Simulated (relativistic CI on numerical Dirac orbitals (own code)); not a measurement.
## No65+: q coefficients and field-shift factors

Computed by Dirac-Coulomb-Breit CI, KLI orbitals optimised for each configuration, derivatives by finite differences, unscaled Slater integrals, QED left out (own radial code, finite nucleus).

Configuration list (outside the closed core [Ar] 3d10): 4s2.4p6.4d, 4s2.4p6.4f, 4s2.4p5.4d2, 4s2.4p5.4d.4f, 4s.4p6.4d2, 4s.4p6.4d.4f. Double excitations out of closed p, d and f shells are left out; levels of such configurations are missing from the list, as are those of other unlisted configurations, and high levels can miss mixing partners.

With x = (α/α₀)² − 1 an excitation energy changes as ω = ω₀ + qx; K = 2q/ω₀ is the relative enhancement. Terms are leading LS components, so labels can repeat. The field-shift factor is F = δν/δ⟨r²⟩ for the transition from the lowest level.

Lowest level 4s2.4p6.4d 2D_3/2.

```
               Level  ω₀ (cm⁻¹)   q (cm⁻¹)      K  F (GHz/fm²)
   4s2.4p6.4d 2D_5/2     826642     863800   2.09          121
 4s2.4p5.4d2 4D°_3/2    2100636     180300  0.172          147
 4s2.4p5.4d2 4D°_1/2    2128620     201800   0.19          154
 4s2.4p5.4d2 4F°_5/2    2149937     186100  0.173          146
 4s2.4p5.4d2 2G°_7/2    2161723     177800  0.164          140
 4s2.4p5.4d2 2P°_3/2    2278499     193400   0.17          151
 4s2.4p5.4d2 4D°_5/2    2887048  1.039e+06   0.72          263
 4s2.4p5.4d2 4G°_9/2    2924434  1.039e+06   0.71          255
 4s2.4p5.4d2 4F°_7/2    2938527  1.045e+06  0.711          262
 4s2.4p5.4d2 4D°_3/2    2966809  1.049e+06  0.707          269
 4s2.4p5.4d2 4P°_5/2    2971178  1.046e+06  0.704          266
4s2.4p5.4d2 2H°_11/2    2983096  1.039e+06  0.696          255
 4s2.4p5.4d2 2G°_7/2    2991168  1.039e+06  0.695          266
 4s2.4p5.4d2 2S°_1/2    3021016  1.043e+06  0.691          269
 4s2.4p5.4d2 2F°_7/2    3054343  1.044e+06  0.684          273
 4s2.4p5.4d2 4D°_5/2    3058285  1.042e+06  0.681          270
 4s2.4p5.4d2 4S°_3/2    3078101  1.048e+06  0.681          274
 4s2.4p5.4d2 2G°_9/2    3086647  1.041e+06  0.675          271
 4s2.4p5.4d2 2F°_5/2    3129416     982100  0.628          291
 4s2.4p5.4d2 2D°_3/2    3251360  1.082e+06  0.666          231
 4s2.4p5.4d2 2P°_1/2    3320610  1.052e+06  0.634          251
  4s2.4p6.4f 2F°_5/2    3540573     968900  0.547          305
  4s2.4p6.4f 2F°_7/2    3578508  1.262e+06  0.705          366
```

At this charge energies of transitions that change n are usually good to better than 1 %, and those within a shell (Δn = 0) to a few per cent.
